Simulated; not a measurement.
Calculation: the program with PBE0-D3(BJ)/def2-SVP // PBE-D3(BJ)/def2-SVP. All species are isolated molecules in the gas phase. One relaxed conformer stands for a flexible species; it need not be the lowest.  In the def2 sets, heavy atoms carry core potentials.

Reference species: football cage [(HSn)11(ethylSn)O14(OH)6]2+, five-coordinate site (charge +2, multiplicity 1).

```json
{
  "HOMO": "-13.15 eV",
  "LUMO": "-7.40 eV",
  "HOMO–LUMO gap": "5.75 eV"
}
```

After one change: the HOMO rises by 0.29 eV; the LUMO rises by 0.06 eV; the HOMO–LUMO gap falls by 0.23 eV.

Name the change that produced these shifts. The new species is one of these.
A) football cage [(HSn)11(methylSn)O14(OH)6]2+, five-coordinate site
B) football cage [(HSn)11(cyclopentylSn)O14(OH)6]2+, five-coordinate site
C) football cage [(HSn)11(2,2,2-trifluoroethylSn)O14(OH)6]2+, five-coordinate site
D) football cage [(HSn)11(phenylSn)O14(OH)6]2+, five-coordinate site

B, football cage [(HSn)11(cyclopentylSn)O14(OH)6]2+, five-coordinate site
